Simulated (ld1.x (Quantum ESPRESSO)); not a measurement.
**Debugging a pseudopotential input (americium (Am), ld1.x (Quantum ESPRESSO) 7.5)**

Command:

```bash
ld1.x < Am.in > Am.out
```

Input:

```
&input
   title='Am', zed=95., rel=1, dft='PBE', iswitch=3,
   config='[Rn] 5f7 6d0 7s1.5 7p0.5',
   nld=4, rlderiv=3.95, eminld=-2.0, emaxld=5.0, deld=0.02
 /
 &inputp
   pseudotype=2, tm=.true., lloc=-1, rcloc=2.30,
   nlcc=.false.,
   file_pseudopw='Am.UPF', file_wfcaegen='ae.wfc', file_wfcncgen='nc.wfc', file_beta='beta', file_chi='chi'
 /
4
7S  1  0   1.50   0.00  2.80  2.80  0.0
7P  2  1   0.50   0.00  0.30  0.30  0.0
6D  3  2   0.00   0.00  0.95  0.95  0.0
5F  4  3   7.00   0.00  1.55  1.55  0.0
 &test
   configts(1)='5f7 6d0 7s1.5 7p0.5'
 /
```

Output (end):

```
     s(4P/4P) =  1.000000  <r> =   0.3288  <r2> =    0.1227  r(max) =   0.3115
     s(3D/3D) =  1.000000  <r> =   0.1329  <r2> =    0.0206  r(max) =   0.1090
     s(5S/5S) =  1.000000  <r> =   0.6257  <r2> =    0.4375  r(max) =   0.5967
     s(5P/5P) =  1.000000  <r> =   0.7066  <r2> =    0.5602  r(max) =   0.6677
     s(4D/4D) =  1.000000  <r> =   0.3405  <r2> =    0.1333  r(max) =   0.3154
     s(6S/6S) =  1.000000  <r> =   1.3852  <r2> =    2.1455  r(max) =   1.2632
     s(5D/5D) =  1.000000  <r> =   0.8243  <r2> =    0.7716  r(max) =   0.7472
     s(4F/4F) =  1.000000  <r> =   0.3338  <r2> =    0.1300  r(max) =   0.2715
     s(6P/6P) =  1.000000  <r> =   1.7432  <r2> =    3.4311  r(max) =   1.5237
     s(5F/5F) =  1.000000  <r> =   1.3588  <r2> =    2.3763  r(max) =   0.9595
     s(6D/6D) =  1.000000  <r> =   3.5564  <r2> =   15.7103  r(max) =   2.4197
     s(7S/7S) =  1.000000  <r> =   4.0189  <r2> =   18.3441  r(max) =   3.3910
     s(7P/7P) =  1.000000  <r> =   6.2404  <r2> =   44.9068  r(max) =   5.0588

     ------------------------ End of All-electron run ------------------------

     --------------------- Generating NC pseudopotential ---------------------

      Generating local potential from pseudized AE potential:
      Matching radius rcloc =   2.3000

      Local pseudo, rcloc= 2.273 Estimated cut-off energy=     4.88 Ry

      Wfc   7S  rcut= 2.776  Using Troullier-Martins method

      Wfc   7P  rcut= 0.300  Using Troullier-Martins method

      Wfc   6D  rcut= 0.948  Using Troullier-Martins method

      Wfc   5F  rcut= 1.562  Using Troullier-Martins method

       Warning: n=2, l=1 expected 0 nodes, found 3
       Setting wfc to zero for this iteration
       (This warning will only be printed once per wavefunction)

     ------------------- End of pseudopotential generation -------------------

     Computing logarithmic derivative in   3.96455

 %%%%%%%%%%%%%%%%%%%%%%%%%%%%%%%%%%%%%%%%%%%%%%%%%%%%%%%%%%%%%%%%%%%%%%%%%%%%%%
     Error in routine run_pseudo (1):
     Errors in PS-KS equation
 %%%%%%%%%%%%%%%%%%%%%%%%%%%%%%%%%%%%%%%%%%%%%%%%%%%%%%%%%%%%%%%%%%%%%%%%%%%%%%

     stopping ...
```

This input was made by a single change from one that runs to its end. What was changed?

The change: radius of 7P set to 0.30 bohr. The program stops in the test that follows the generation: "run_pseudo: Errors in PS-KS equation".

Timing: of two timed runs behind this (1 unconverged or failed), the shorter lasted 2.3 s of wall time and the longer 5.5 s, on one thread (processor not recorded).
